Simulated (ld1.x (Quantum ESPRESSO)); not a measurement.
# Zn (Z = 30): TM pseudisation with PBE, scalar-relativistic reference atom.

Input for ld1.x (Quantum ESPRESSO) 7.5:

```
&input
   title='Zn', zed=30., rel=1, dft='PBE', iswitch=3,
   config='[Ar] 3d10 4s1.75 4p0',
   nld=3, rlderiv=1.40, eminld=-12.0, emaxld=5.0, deld=0.04
 /
 &inputp
   pseudotype=2, tm=.true., lloc=-2, rcloc=1.20,
   nlcc=.false.,
   file_pseudopw='Zn.UPF', file_wfcaegen='ae.wfc', file_wfcncgen='nc.wfc', file_beta='beta', file_chi='chi'
 /
3
3S  1  0   2.00   0.00  0.90  0.90  0.0
3P  2  1   6.00   0.00  0.70  0.70  0.0
3D  3  2  10.00   0.00  1.30  1.30  0.0
 &test
   configts(1)='3s2 3p6 3d10 4s1.75 4p0'
 /
```

Command:

```bash
ld1.x < Zn.in > Zn.out
```

Resulting log (shortened: banner, matrices, multipoles, cross overlaps and the repeated all-electron block are left out):

```
Program LD1 v.7.5
     --------------------------- All-electron run ----------------------------

     Zn
     scalar relativistic calculation

     atomic number is 30.00
     dft =PBE   lsd =0 sic =0 latt =0  beta=0.20 tr2=1.0E-14
     Exchange-correlation= PBE
                           (   1   4   3   4   0   0   0)
     mesh =1201 r(mesh) =  99.36527 a.u. xmin = -7.00 dx = 0.01250
     1 Ry =  13.60569312 eV, c = 137.03599908

     n l     nl                  e(Ry)          e(Ha)          e(eV)
     1 0     1S 1( 2.00)      -700.2946      -350.1473     -9527.9935
     2 0     2S 1( 2.00)       -85.2986       -42.6493     -1160.5462
     2 1     2P 1( 6.00)       -73.9577       -36.9789     -1006.2459
     3 0     3S 1( 2.00)        -9.6637        -4.8318      -131.4808
     3 1     3P 1( 6.00)        -6.2955        -3.1477       -85.6545
     3 2     3D 1(10.00)        -0.9101        -0.4550       -12.3823
     4 0     4S 1( 1.75)        -0.5783        -0.2892        -7.8682
     4 1     4P 1( 0.00)        -0.1924        -0.0962        -2.6171

     final scf error:  4.1E-15 reached in  42 iterations

     Etot =   -3591.913799 Ry,   -1795.956900 Ha,  -48870.476879 eV

     Ekin =    3649.110581 Ry,    1824.555291 Ha,   49648.678739 eV
     Encl =   -8650.705689 Ry,   -4325.352844 Ha, -117698.846898 eV
     Eh   =    1552.608330 Ry,     776.304165 Ha,   21124.312474 eV
     Exc  =    -142.927022 Ry,     -71.463511 Ha,   -1944.621194 eV

     normalization and overlap integrals

     s(1S/1S) =  1.000000  <r> =   0.0503  <r2> =    0.0034  r(max) =   0.0329
     s(2S/2S) =  1.000000  <r> =   0.2262  <r2> =    0.0604  r(max) =   0.1894
     s(2P/2P) =  1.000000  <r> =   0.1983  <r2> =    0.0482  r(max) =   0.1513
     s(3S/3S) =  1.000000  <r> =   0.6811  <r2> =    0.5362  r(max) =   0.5908
     s(3P/3P) =  1.000000  <r> =   0.7134  <r2> =    0.6016  r(max) =   0.5908
     s(3D/3D) =  1.000000  <r> =   0.9082  <r2> =    1.1189  r(max) =   0.5691
     s(4S/4S) =  1.000000  <r> =   2.5799  <r2> =    7.7789  r(max) =   2.0623
     s(4P/4P) =  1.000000  <r> =   3.8409  <r2> =   17.7392  r(max) =   2.8901

     ------------------------ End of All-electron run ------------------------

     --------------------- Generating NC pseudopotential ---------------------

      Generating local potential from pseudized AE potential:
      Matching radius rcloc =   1.2000
      Enforcing V''(0)=0 (lloc=-2)

      Local pseudo, rcloc= 1.190 Estimated cut-off energy=    22.62 Ry

      Wfc   3S  rcut= 0.904  Using Troullier-Martins method

      Wfc   3P  rcut= 0.704  Using Troullier-Martins method

      Wfc   3D  rcut= 1.315  Using Troullier-Martins method

     ------------------- End of pseudopotential generation -------------------

     Computing logarithmic derivative in   1.40857

       Warning: n=2, l=1 expected 0 nodes, found 1
       Setting wfc to zero for this iteration
       (This warning will only be printed once per wavefunction)

     Computing logarithmic derivative in   1.40857
     Computing the partial wave expansion
     R is outside the sphere for l=    0 j= 0.00
     R is outside the sphere for l=    1 j= 0.00
     R is outside the sphere for l=    2 j= 0.00

     ---------------------- Testing the pseudopotential ----------------------

     Zn
     scalar relativistic calculation

     atomic number is 30.00   valence charge is 20.00
     dft =PBE   lsd =0 sic =0 latt =0  beta=0.20 tr2=1.0E-14
     mesh =1201 r(mesh) =  99.36527 xmin = -7.00 dx = 0.01250

     n l     nl             e AE (Ry)        e PS (Ry)    De AE-PS (Ry)
     1 0     3S   1( 2.00)       -9.66366       -9.66372        0.00006
     2 1     3P   1( 6.00)       -6.29549       -6.29576        0.00026
     3 2     3D   1(10.00)       -0.91009       -0.91009        0.00001
     2 0     4S   1( 1.75)       -0.57830       -0.58463        0.00633  !
     3 1     4P   1( 0.00)       -0.19236       -0.18746       -0.00489

     eps = 1.7E-15  iter = 20

     Etot =   -3591.913799 Ry,   -1795.956900 Ha,  -48870.476879 eV
     Etotps =  -444.019176 Ry,    -222.009588 Ha,   -6041.188651 eV

     Ekin =     243.814604 Ry,     121.907302 Ha,    3317.266688 eV
     Encl =    -876.839212 Ry,    -438.419606 Ha,  -11930.005240 eV
     Ehrt =     389.203482 Ry,     194.601741 Ha,    5295.383145 eV
     Ecxc =     -40.890898 Ry,     -20.445449 Ha,    -556.349014 eV
     Epseu=    -159.307152 Ry,     -79.653576 Ha,   -2167.484229 eV

     ---------------------- End of pseudopotential test ----------------------
```

Generation and configuration tests took about 1.3 s on one core of a shared server CPU.

Transferability test of the new file with ld1.x, input:

```
&input
   title='Zn', zed=30., rel=1, dft='PBE', iswitch=2,
   config='[Ar] 3d10 4s1.75 4p0'
 /
 &test
   file_pseudo='Zn.UPF', nconf=8,
   configts(1)='3s2 3p6 3d10 4s1.75 4p0',
   configts(2)='3s2 3p6 3d10 4s2 4p0',
   configts(3)='3s2 3p6 3d10 4s1 4p0',
   configts(4)='3s2 3p6 3d10 4s0 4p0',
   configts(5)='3s2 3p6 3d9 4s0 4p0',
   configts(6)='3s2 3p6 3d10 4s0 4p2',
   configts(7)='3s2 3p6 3d10 4s1 4p1',
   configts(8)='3s2 3p6 3d9 4s2 4p0'
 /
```

```bash
ld1.x < Zn.test.in > Zn.test.out
```

Pseudopotential blocks of its output, shortened (energy terms left out; the distinct warnings before each block abridged to one line each):

```
     Warning: n=2, l=1 expected 0 nodes, found 1
     ---------------------- Testing the pseudopotential ----------------------

     n l     nl             e AE (Ry)        e PS (Ry)    De AE-PS (Ry)
     1 0     3S   1( 2.00)       -9.66366       -9.66372        0.00006
     2 1     3P   1( 6.00)       -6.29549       -6.29576        0.00026
     3 2     3D   1(10.00)       -0.91009       -0.91009        0.00001
     2 0     4S   1( 1.75)       -0.57830       -0.58463        0.00633  !
     3 1     4P   1( 0.00)       -0.19236       -0.18746       -0.00489

     eps = 3.8E-15  iter = 20

     Etot =   -3591.913799 Ry,   -1795.956900 Ha,  -48870.476879 eV
     Etotps =  -444.019175 Ry,    -222.009588 Ha,   -6041.188640 eV

     ---------------------- End of pseudopotential test ----------------------

          ---------------------- Testing the pseudopotential ----------------------

     n l     nl             e AE (Ry)        e PS (Ry)    De AE-PS (Ry)
     1 0     3S   1( 2.00)       -9.49837       -9.49754       -0.00083
     2 1     3P   1( 6.00)       -6.12995       -6.12929       -0.00065
     3 2     3D   1(10.00)       -0.74529       -0.74418       -0.00110
     2 0     4S   1( 2.00)       -0.43941       -0.44480        0.00539  !
     3 1     4P   1( 0.00)       -0.08200       -0.07802       -0.00398

     eps = 2.5E-15  iter = 22

     Etot =   -3592.040867 Ry,   -1796.020433 Ha,  -48872.205716 eV
     Etotps =  -444.147721 Ry,    -222.073860 Ha,   -6042.937586 eV
     dEtot_ae =      -0.127067 Ry
     dEtot_ps =      -0.128545 Ry,   Delta E=       0.001478 Ry

     ---------------------- End of pseudopotential test ----------------------

          ---------------------- Testing the pseudopotential ----------------------

     n l     nl             e AE (Ry)        e PS (Ry)    De AE-PS (Ry)
     1 0     3S   1( 2.00)      -10.20896      -10.21206        0.00310
     2 1     3P   1( 6.00)       -6.84159       -6.84496        0.00337
     3 2     3D   1(10.00)       -1.45234       -1.45609        0.00375
     2 0     4S   1( 1.00)       -1.02881       -1.03807        0.00927  !
     3 1     4P   1( 0.00)       -0.57164       -0.56449       -0.00716  !

     eps = 4.6E-15  iter = 14

     Etot =   -3591.314101 Ry,   -1795.657050 Ha,  -48862.317563 eV
     Etotps =  -443.413586 Ry,    -221.706793 Ha,   -6032.949174 eV
     dEtot_ae =       0.599699 Ry
     dEtot_ps =       0.605590 Ry,   Delta E=      -0.005891 Ry

     ---------------------- End of pseudopotential test ----------------------

          ---------------------- Testing the pseudopotential ----------------------

     n l     nl             e AE (Ry)        e PS (Ry)    De AE-PS (Ry)
     1 0     3S   1( 2.00)      -11.03312      -11.04185        0.00873  !
     2 1     3P   1( 6.00)       -7.66650       -7.67554        0.00904  !
     3 2     3D   1(10.00)       -2.26787       -2.27815        0.01027  !
     2 0     4S   1( 0.00)       -1.69262       -1.70641        0.01379  !
     3 1     4P   1( 0.00)       -1.15083       -1.14040       -0.01043  !

     eps = 1.3E-15  iter = 10

     Etot =   -3589.958585 Ry,   -1794.979293 Ha,  -48843.874834 eV
     Etotps =  -442.046492 Ry,    -221.023246 Ha,   -6014.348922 eV
     dEtot_ae =       1.955214 Ry
     dEtot_ps =       1.972683 Ry,   Delta E=      -0.017469 Ry

     ---------------------- End of pseudopotential test ----------------------

          ---------------------- Testing the pseudopotential ----------------------

     n l     nl             e AE (Ry)        e PS (Ry)    De AE-PS (Ry)
     1 0     3S   1( 2.00)      -12.57409      -12.59893        0.02484  !
     2 1     3P   1( 6.00)       -9.19206       -9.21604        0.02398  !
     3 2     3D   1( 9.00)       -3.72772       -3.74320        0.01549  !
     2 0     4S   1( 0.00)       -2.61361       -2.63750        0.02389  !
     3 1     4P   1( 0.00)       -1.95828       -1.93889       -0.01939  !

     eps = 6.2E-15  iter = 24

     Etot =   -3586.979404 Ry,   -1793.489702 Ha,  -48803.341013 eV
     Etotps =  -439.053825 Ry,    -219.526912 Ha,   -5973.631602 eV
     dEtot_ae =       4.934395 Ry
     dEtot_ps =       4.965351 Ry,   Delta E=      -0.030956 Ry

     ---------------------- End of pseudopotential test ----------------------

          ---------------------- Testing the pseudopotential ----------------------

     n l     nl             e AE (Ry)        e PS (Ry)    De AE-PS (Ry)
     1 0     3S   1( 2.00)       -9.80112       -9.82104        0.01992  !
     2 1     3P   1( 6.00)       -6.43349       -6.45382        0.02033  !
     3 2     3D   1(10.00)       -1.04121       -1.06093        0.01972  !
     2 0     4S   1( 0.00)       -0.62419       -0.64109        0.01690  !
     3 1     4P   1( 2.00)       -0.21038       -0.21101        0.00063

     eps = 7.6E-15  iter = 17

     Etot =   -3591.264871 Ry,   -1795.632436 Ha,  -48861.647761 eV
     Etotps =  -443.345629 Ry,    -221.672815 Ha,   -6032.024576 eV
     dEtot_ae =       0.648928 Ry
     dEtot_ps =       0.673546 Ry,   Delta E=      -0.024618 Ry

     ---------------------- End of pseudopotential test ----------------------

          ---------------------- Testing the pseudopotential ----------------------

     n l     nl             e AE (Ry)        e PS (Ry)    De AE-PS (Ry)
     1 0     3S   1( 2.00)       -9.66343       -9.67309        0.00966  !
     2 1     3P   1( 6.00)       -6.29548       -6.30544        0.00996  !
     3 2     3D   1(10.00)       -0.90727       -0.91684        0.00958  !
     2 0     4S   1( 1.00)       -0.54398       -0.55585        0.01187  !
     3 1     4P   1( 1.00)       -0.15440       -0.15310       -0.00129

     eps = 9.4E-15  iter = 19

     Etot =   -3591.667036 Ry,   -1795.833518 Ha,  -48867.119490 eV
     Etotps =  -443.762574 Ry,    -221.881287 Ha,   -6037.697404 eV
     dEtot_ae =       0.246764 Ry
     dEtot_ps =       0.256601 Ry,   Delta E=      -0.009838 Ry

     ---------------------- End of pseudopotential test ----------------------

          ---------------------- Testing the pseudopotential ----------------------

     n l     nl             e AE (Ry)        e PS (Ry)    De AE-PS (Ry)
     1 0     3S   1( 2.00)      -10.75763      -10.76348        0.00584  !
     2 1     3P   1( 6.00)       -7.37658       -7.38180        0.00522  !
     3 2     3D   1( 9.00)       -1.93404       -1.93109       -0.00294
     2 0     4S   1( 2.00)       -1.16804       -1.17878        0.01074  !
     3 1     4P   1( 0.00)       -0.65977       -0.64758       -0.01219  !

     eps = 3.3E-15  iter = 21

     Etot =   -3590.725187 Ry,   -1795.362593 Ha,  -48854.304978 eV
     Etotps =  -442.833427 Ry,    -221.416713 Ha,   -6025.055706 eV
     dEtot_ae =       1.188613 Ry
     dEtot_ps =       1.185749 Ry,   Delta E=       0.002864 Ry

     ---------------------- End of pseudopotential test ----------------------
```
